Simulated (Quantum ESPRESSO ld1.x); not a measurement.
Input (ld1.x (Quantum ESPRESSO 7.5)):

```
 &input
    atom='Fm',
    iswitch=1,
    rel=2,
    dft='PBESOL',
    config='[Hg] 5f6 6p2',
    rel_dist='average',
    verbosity='high',
    lsmall=.true.,
    prefix='ld1',
    max_out_wfc=37,
    file_charge='ld1.rho',
 /
```

Command: `OMP_NUM_THREADS=1 ld1.x < ld1.in > ld1.out`

It prints (banner and zero overlaps left out):

```
     Program LD1 v.7.5 starts

     --------------------------- All-electron run ----------------------------

     dirac relativistic calculation

     atomic number is100.00
     dft =PBESOL   lsd =0 sic =0 latt =0  beta=0.20 tr2=1.0E-14
     Exchange-correlation= PBESOL
                           (   1   4  10   8   0   0   0)
     mesh =2153 r(mesh) = 100.56757 a.u. xmin = -8.00 dx = 0.00800
     1 Ry =  13.60569312 eV, c = 137.03599908

     n l j   nl                  e(Ry)          e(Ha)          e(eV)
     Spin orbit split results
     1 0 0.5 1S 1( 2.00)  -10491.352787640   -5245.676393820-142742.1264737
     2 0 0.5 2S 1( 2.00)   -2037.153590540   -1018.576795270 -27716.8865973
     2 1 0.5 2P 1( 2.00)   -1968.843580533    -984.421790267 -26787.4815639
     2 1 1.5 2P 1( 4.00)   -1538.638976792    -769.319488396 -20934.2497453
     3 0 0.5 3S 1( 2.00)    -539.339925952    -269.669962976  -7338.0935215
     3 1 0.5 3P 1( 2.00)    -508.524604836    -254.262302418  -6918.8297189
     3 1 1.5 3P 1( 4.00)    -407.221160430    -203.610580215  -5540.5261420
     4 0 0.5 4S 1( 2.00)    -155.442148054     -77.721074027  -2114.8981648
     4 1 0.5 4P 1( 2.00)    -141.278140510     -70.639070255  -1922.1870248
     4 1 1.5 4P 1( 4.00)    -113.734435859     -56.867217929  -1547.4358318
     3 2 1.5 3D 1( 4.00)    -360.543964694    -180.271982347  -4905.4505410
     3 2 2.5 3D 1( 6.00)    -341.117437270    -170.558718635  -4641.1391704
     5 0 0.5 5S 1( 2.00)     -47.724658661     -23.862329330   -649.3270601
     5 1 0.5 5P 1( 2.00)     -41.870573739     -20.935286869   -569.6781772
     5 1 1.5 5P 1( 4.00)     -34.581296994     -17.290648497   -470.5025147
     4 2 1.5 4D 1( 4.00)     -91.882196645     -45.941098323  -1250.1209710
     4 2 2.5 4D 1( 6.00)     -86.999246605     -43.499623303  -1183.6850512
     6 0 0.5 6S 1( 2.00)     -18.242551268      -9.121275634   -248.2025543
     5 2 1.5 5D 1( 4.00)     -26.046121823     -13.023060911   -354.3755406
     5 2 2.5 5D 1( 6.00)     -24.927230195     -12.463615097   -339.1522444
     4 3 2.5 4F 1( 6.00)     -58.213646516     -29.106823258   -792.0370101
     4 3 3.5 4F 1( 8.00)     -56.854817639     -28.427408820   -773.5492014
     5 3 2.5 5F 1( 2.57)     -15.124852191      -7.562426095   -205.7840974
     5 3 3.5 5F 1( 3.43)     -14.910530759      -7.455265380   -202.8681058
     6 1 0.5 6P 1( 0.67)     -16.126628290      -8.063314145   -219.4139556
     6 1 1.5 6P 1( 1.33)     -14.266503078      -7.133251539   -194.1056628
     Averaged results
     1 0     1S 1( 2.00)  -10491.352787640   -5245.676393820-142742.1264737
     2 0     2S 1( 2.00)   -2037.153590540   -1018.576795270 -27716.8865973
     2 1     2P 1( 6.00)   -1682.040511373    -841.020255686 -22885.3270182
     3 0     3S 1( 2.00)    -539.339925952    -269.669962976  -7338.0935215
     3 1     3P 1( 6.00)    -440.988975232    -220.494487616  -5999.9606676
     4 0     4S 1( 2.00)    -155.442148054     -77.721074027  -2114.8981648
     4 1     4P 1( 6.00)    -122.915670742     -61.457835371  -1672.3528961
     3 2     3D 1(10.00)    -348.888048239    -174.444024120  -4746.8637186
     5 0     5S 1( 2.00)     -47.724658661     -23.862329330   -649.3270601
     5 1     5P 1( 6.00)     -37.011055909     -18.505527954   -503.5610689
     4 2     4D 1(10.00)     -88.952426621     -44.476213311  -1210.2594192
     6 0     6S 1( 2.00)     -18.242551268      -9.121275634   -248.2025543
     5 2     5D 1(10.00)     -25.374786846     -12.687393423   -345.2415629
     4 3     4F 1(14.00)     -57.437172872     -28.718586436   -781.4725479
     5 3     5F 1( 6.00)     -15.002382801      -7.501191401   -204.1178165
     6 1     6P 1( 2.00)     -14.886544815      -7.443272408   -202.5417604

     final scf error:  8.2E-15 reached in  41 iterations

     Etot =  -69747.824947 Ry,  -34873.912474 Ha, -948967.502232 eV

     Ekin =   90482.696043 Ry,   45241.348021 Ha, 1231079.795297 eV
     Encl = -183402.501932 Ry,  -91701.250966 Ha,-2495318.159273 eV
     Eh   =   24261.231499 Ry,   12130.615749 Ha,  330090.870561 eV
     Exc  =   -1089.250557 Ry,    -544.625279 Ha,  -14820.008818 eV

     normalization and overlap integrals

     s(1S/1S) =  1.000000  <r> =   0.0120  <r2> =    0.0002  r(max) =   0.0069
     LC norm =  0.84396159 + SC norm =  0.15603841 =  1.00000000
     s(2S/2S) =  1.000000  <r> =   0.0494  <r2> =    0.0030  r(max) =   0.0422
     LC norm =  0.96259815 + SC norm =  0.03740185 =  1.00000000
     s(2P/2P) =  1.000000  <r> =   0.0395  <r2> =    0.0020  r(max) =   0.0302
     LC norm =  0.96247847 + SC norm =  0.03752153 =  1.00000000
     s(2P/2P) =  1.000000  <r> =   0.0509  <r2> =    0.0032  r(max) =   0.0396
     LC norm =  0.96951632 + SC norm =  0.03048368 =  1.00000000
     s(3S/3S) =  1.000000  <r> =   0.1292  <r2> =    0.0193  r(max) =   0.1204
     LC norm =  0.98702190 + SC norm =  0.01297810 =  1.00000000
     s(3P/3P) =  1.000000  <r> =   0.1208  <r2> =    0.0172  r(max) =   0.1111
     LC norm =  0.98707065 + SC norm =  0.01292935 =  1.00000000
     s(3P/3P) =  1.000000  <r> =   0.1412  <r2> =    0.0232  r(max) =   0.1304
     LC norm =  0.98915407 + SC norm =  0.01084593 =  1.00000000
     s(4S/4S) =  1.000000  <r> =   0.2787  <r2> =    0.0879  r(max) =   0.2679
     LC norm =  0.99513128 + SC norm =  0.00486872 =  1.00000000
     s(4P/4P) =  1.000000  <r> =   0.2758  <r2> =    0.0868  r(max) =   0.2615
     LC norm =  0.99523982 + SC norm =  0.00476018 =  1.00000000
     s(4P/4P) =  1.000000  <r> =   0.3147  <r2> =    0.1125  r(max) =   0.2996
     LC norm =  0.99604263 + SC norm =  0.00395737 =  1.00000000
     s(3D/3D) =  1.000000  <r> =   0.1211  <r2> =    0.0172  r(max) =   0.1001
     LC norm =  0.98925535 + SC norm =  0.01074465 =  1.00000000
     s(3D/3D) =  1.000000  <r> =   0.1270  <r2> =    0.0188  r(max) =   0.1051
     LC norm =  0.98974334 + SC norm =  0.01025666 =  1.00000000
     s(5S/5S) =  1.000000  <r> =   0.5637  <r2> =    0.3553  r(max) =   0.5416
     LC norm =  0.99828757 + SC norm =  0.00171243 =  1.00000000
     s(5P/5P) =  1.000000  <r> =   0.5800  <r2> =    0.3777  r(max) =   0.5548
     LC norm =  0.99839148 + SC norm =  0.00160852 =  1.00000000
     s(5P/5P) =  1.000000  <r> =   0.6574  <r2> =    0.4844  r(max) =   0.6255
     LC norm =  0.99868378 + SC norm =  0.00131622 =  1.00000000
     s(4D/4D) =  1.000000  <r> =   0.3082  <r2> =    0.1094  r(max) =   0.2856
     LC norm =  0.99625831 + SC norm =  0.00374169 =  1.00000000
     s(4D/4D) =  1.000000  <r> =   0.3193  <r2> =    0.1172  r(max) =   0.2973
     LC norm =  0.99644144 + SC norm =  0.00355856 =  1.00000000
     s(6S/6S) =  1.000000  <r> =   1.1183  <r2> =    1.3857  r(max) =   1.0777
     LC norm =  0.99945024 + SC norm =  0.00054976 =  1.00000000
     s(5D/5D) =  1.000000  <r> =   0.7089  <r2> =    0.5681  r(max) =   0.6615
     LC norm =  0.99888351 + SC norm =  0.00111649 =  1.00000000
     s(5D/5D) =  1.000000  <r> =   0.7328  <r2> =    0.6067  r(max) =   0.6831
     LC norm =  0.99894425 + SC norm =  0.00105575 =  1.00000000
     s(4F/4F) =  1.000000  <r> =   0.3017  <r2> =    0.1058  r(max) =   0.2473
     LC norm =  0.99678210 + SC norm =  0.00321790 =  1.00000000
     s(4F/4F) =  1.000000  <r> =   0.3070  <r2> =    0.1093  r(max) =   0.2513
     LC norm =  0.99685753 + SC norm =  0.00314247 =  1.00000000
     s(5F/5F) =  1.000000  <r> =   0.8773  <r2> =    0.8839  r(max) =   0.7701
     LC norm =  0.99927768 + SC norm =  0.00072232 =  1.00000000
     s(5F/5F) =  1.000000  <r> =   0.8905  <r2> =    0.9103  r(max) =   0.7826
     LC norm =  0.99929684 + SC norm =  0.00070316 =  1.00000000
     s(6P/6P) =  1.000000  <r> =   1.1852  <r2> =    1.5588  r(max) =   1.1398
     LC norm =  0.99950565 + SC norm =  0.00049435 =  1.00000000
     s(6P/6P) =  1.000000  <r> =   1.3219  <r2> =    1.9364  r(max) =   1.2749
     LC norm =  0.99958449 + SC norm =  0.00041551 =  1.00000000

     LC charge = 87.07161347 + SC charge =  0.92838653 = 88.00000000

     ------------------------ End of All-electron run ------------------------
```

Run on one thread of a shared host, so times are rough (Intel(R) Xeon(R) Processor @ 2.60GHz): 0.86 s of CPU time, 0.87 s wall, 41 iterations on 2153 mesh points.
